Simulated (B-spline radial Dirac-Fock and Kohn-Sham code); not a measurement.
The computed values come from a B-spline atomic structure program: multi-electron Dirac-Fock with separately optimised hole states, Breit and Lamb-shift corrections added in first order. Free atoms and ions in their tabulated ground configurations, energies from the vacuum level.

Question: Order these levels by binding energy, lowest first.
A. Db 3p3/2
B. Bh 3d5/2
C. Sb³⁺ 2p3/2
D. Er⁴⁺ 2p3/2
E. Lr⁷⁺ 3d3/2
F. Es⁴⁺ 3s

Answer: C (4174.1 eV), E (5301.8 eV), B (5442.5 eV), A (6199.5 eV), F (7045.9 eV), D (8418.8 eV).

Question: Order these levels by binding energy, lowest first.
A. Tl⁵⁺ 5s
B. Tl⁺ 5p1/2
C. Mt 6s
D. U²⁺ 5p3/2
E. At⁷⁺ 5d5/2
F. Am⁵⁺ 6s

Answer: B (111.4 eV), F (117.5 eV), C (123.6 eV), E (130.2 eV), A (212.8 eV), D (221.9 eV).
